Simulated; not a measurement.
Values are calculated unless marked as measured or tabulated.
Species: the osmium ion Os3+. Configuration: [Kr] 4d10 4f14 5s2 5p5 5d5 6d1 (not the ground configuration).

Level of theory: scalar-relativistic Kohn-Sham, XLYP, spin-polarised, spherical densities, finite nucleus; open shells are filled with parallel spins first (spin-orbit coupling, left out, can overturn this in heavy ions); Fermi nuclear charge, rms radius 5.4126 fm (a radial shooting solver on a logarithmic mesh with Libxc functionals).

Energy parts (eV):
part                       energy
total                  -469349.45
kinetic                 520026.72
electron-nucleus      -1160056.44
Hartree                 179902.41
exchange-correlation     -9222.14

Orbitals (lengths in bohr, moments of r in powers of bohr; r(90%) holds 90 % of the orbital's charge):
orbital  occ.  eigenvalue (eV)  r(90%)
1s up       1        -73900.16  0.0323
1s down     1        -73900.04  0.0323
2s up       1        -12905.56   0.116
2s down     1        -12905.13   0.116
2p up       3        -11246.30   0.110
2p down     3        -11245.90   0.110
3s up       1        -3034.551   0.284
3s down     1        -3034.352   0.284
3p up       3        -2547.143   0.291
3p down     3        -2546.915   0.291
3d up       5        -2001.734   0.273
3d down     5        -2001.389   0.273
4s up       1        -672.6380   0.620
4s down     1        -672.1259   0.620
4p up       3        -512.7009   0.667
4p down     3        -512.2057   0.667
4d up       5        -313.9349   0.732
4d down     5        -313.3507   0.731
4f up       7         -93.0892   0.908
4f down     7         -92.1401   0.896
5s up       1        -132.7822    1.43
5s down     1        -129.0851    1.42
5p up       3         -91.4731    1.66
5p down     2         -87.2082    1.66
5d up       5         -43.5181    2.27
5d down     0         -39.4773    2.37
5f up       0         -13.0937    5.36
6s up       0         -35.5771    3.32
6s down     0         -33.9478    3.35
6p up       0         -26.0939    4.01
6d up       1         -15.6499    5.62
7d up       0          -8.3140    9.98

The highest occupied level is 6d up at -15.650 eV. The configuration is held as typed, so some empty levels lie below it. The electron density at the nucleus is 1.79e+06 e/bohr^3 (large components only). The spin density at the nucleus is -28.18 e/bohr^3 (1s -1.89, 2s -2.46, 3s 0.91, 4s 3.81, 5s -28.54).

Timing: the calculation behind this took 0.45 s of wall time on one thread (processor not recorded).
